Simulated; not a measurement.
Reactions of `BrB1CC1Br`.

Gas-phase electronic energies from the program, PBE0-D4/def2-TZVP geometries. CCSD(T)/CBS is the MP2 limit (def2-TZVPP, def2-QZVPP) plus CCSD(T) − MP2 in def2-TZVPP, frozen cores. This one scheme is used for every species, atoms too. Functionals use def2-TZVPP. Open shells (•) are unrestricted, without spin–orbit coupling. Spin–orbit coupling would lower the free atoms: a little for B, C; clearly for Br. For Br outer-core shells are correlated without core-valence functions, so the limit isn't a true one: a few kJ/mol of doubt a bond, and 10 to 20 or more in all where bonds break to atoms. Scalar relativity is left out up to krypton. One conformer a species, not always the lowest.

```
                              reaction  ωB97X-V (eV)  HF/CBS(def2) (eV)  B2PLYP (eV)  CCSD(T)/CBS(def2) (eV)
    `BrB1CC1Br` + H₂ → `BrC1BC1` + HBr          0.57               0.34         0.59                    0.64
  `BrB1CC1Br` + H₂O → `OB1CC1Br` + HBr         -0.55              -0.64        -0.55                   -0.44
  `BrB1CC1Br` + NH₃ → `NB1CC1Br` + HBr         -0.59              -0.63        -0.59                   -0.51
`BrB1CC1Br` → B• + 2 Br• + 2 C• + 3 H•         30.11              21.85        29.71                   30.02
    `BrB1CC1Br` + H₂ → `BrB1CC1` + HBr         -0.82              -1.06        -0.83                   -0.78
```

Largest T1 diagnostic: 0.014, for B•.

Wall times of runs on species here (2 to 10 atoms): PBE0-D4/def2-TZVPP single point (9 runs), 0.05 to 3.5 s each; wB97X-V/def2-TZVPP single point (9 runs), 0.15 to 10 s each; MP2/def2-QZVPP single point (5 runs), 16 to 25 s each; CCSD(T)/def2-TZVPP single point (9 runs), 0.1 s to 2.6 min each. They ran on 2 to 4 threads of various AMD EPYC, Arm Neoverse and Intel Xeon processors (where recorded). Some hosts were shared with other jobs. The program was a development build.
